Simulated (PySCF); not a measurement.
Level of theory: TPSSh-D3(BJ)/def2-TZVP // r2SCAN-D4/def2-SVP run with PySCF. Gas-phase values, no solvent. One relaxed conformer stands for a flexible species; it need not be the lowest. 

Reference species: [W(F)4(CH3)2] (neutral, multiplicity 1).

```json
{
  "coordination_number": "6",
  "LUMO": "-4.06 eV"
}
```

Changed species: [W(CH3)6] (6 of 6 F replaced by CH3; the reference has 2 of 6 F replaced by CH3).

Q: Predict the effect on the coordination number and LUMO.

A: the coordination number hardly moves; the LUMO rises by 1.57 eV, to -2.49 eV.
